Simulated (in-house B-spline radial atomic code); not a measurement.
**The tennessine ion Ts⁺: [Rn] (5f5/2)5 (5f7/2)8 6d10 7s2 7p5 (with a hole in an inner shell)**

Computed with a B-spline radial code for spherical atoms: Dirac-Kohn-Sham PBE0, spherical fractional occupations, Fermi nucleus of rms radius 6.1289 fm.

Z_r = [3n² - l(l+1)]/(2<r>); Z_e = n√(-2ε); the last column is Slater's effective charge. Values are occupation-weighted means over j. An effective charge above Z reflects the relativistic contraction of the inner shells.

| shell | electrons | ε (eV) | <r> (bohr) | Z_r | Z_e | Slater |
| --- | --- | --- | --- | --- | --- | --- |
| 1s | 2 | -216510 | 0.008989 | 166.86 | 126.15 | 116.70 |
| 2s | 2 | -45088 | 0.0368 | 163.04 | 115.13 | 112.85 |
| 2p | 6 | -34798 | 0.03759 | 133.00 | 101.15 | 112.85 |
| 3s | 2 | -12267 | 0.09839 | 137.21 | 90.08 | 105.75 |
| 3p | 6 | -9481.5 | 0.1074 | 116.42 | 79.20 | 105.75 |
| 3d | 10 | -7183 | 0.1026 | 102.35 | 68.93 | 95.85 |
| 4s | 2 | -3625.9 | 0.2113 | 113.58 | 65.30 | 89.25 |
| 4p | 6 | -2707.1 | 0.2367 | 97.19 | 56.42 | 89.25 |
| 4d | 10 | -1877 | 0.2499 | 84.03 | 46.98 | 77.85 |
| 4f | 14 | -1257 | 0.2366 | 76.08 | 38.45 | 66.45 |
| 5s | 2 | -1014.6 | 0.4152 | 90.31 | 43.18 | 59.35 |
| 5p | 6 | -698.89 | 0.4771 | 76.50 | 35.84 | 59.35 |
| 5d | 10 | -399.03 | 0.5436 | 63.47 | 27.08 | 45.85 |
| 6s | 2 | -228.05 | 0.8202 | 65.84 | 24.56 | 28.20 |
| 5f | 13 | -162.64 | 0.6228 | 50.58 | 17.29 | 34.80 |
| 6p | 6 | -133.02 | 0.9974 | 53.14 | 18.76 | 28.20 |
| 6d | 10 | -46.158 | 1.315 | 38.78 | 11.05 | 14.85 |
| 7s | 2 | -36.981 | 1.82 | 40.37 | 11.54 | 8.60 |
| 7p | 5 | -16.818 | 2.535 | 28.60 | 7.78 | 8.60 |

The least bound orbital is 7p3/2 at -13.45 eV, and it is also the most diffuse (<r> = 2.767 bohr). The part-filled 5f shell lies below the filled 7s shell in orbital energy.

Caution: exact exchange at fractional occupations of open shells leaves self-interaction of up to several eV.

Time and hardware: the calculation behind this took 2 s of wall time on one thread (processor not recorded).
